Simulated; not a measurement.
The gradient vanishes at this geometry of [BH3(SiH3)]− (point group C3v).

```xyz
8

B      0.5315     0.9206     0.3758
H      0.2213     1.0811     1.5581
H      1.7442     0.7322     0.2591
H      0.1649     1.8766    -0.3107
Si    -0.4177    -0.7235    -0.2954
H     -0.1837    -1.1224    -1.7517
H     -0.1156    -2.0445     0.4107
H     -1.9449    -0.7203    -0.2459
```
Charge -1, spin multiplicity 1.

Question: Is this stationary point a minimum or a saddle point for PBE-D3(BJ)/def2-TZVPD, restricted? Give the evidence from the Hessian.

Answer: Minimum. Harmonic wavenumbers (cm⁻¹): 189, 363, 363, 555, 727, 727, 883, 924, 924, 981, 1097, 1097, 1976, 1976, 1998, 2295, 2332, 2332. The finite-difference Hessian keeps the D3 coordination weights fixed.
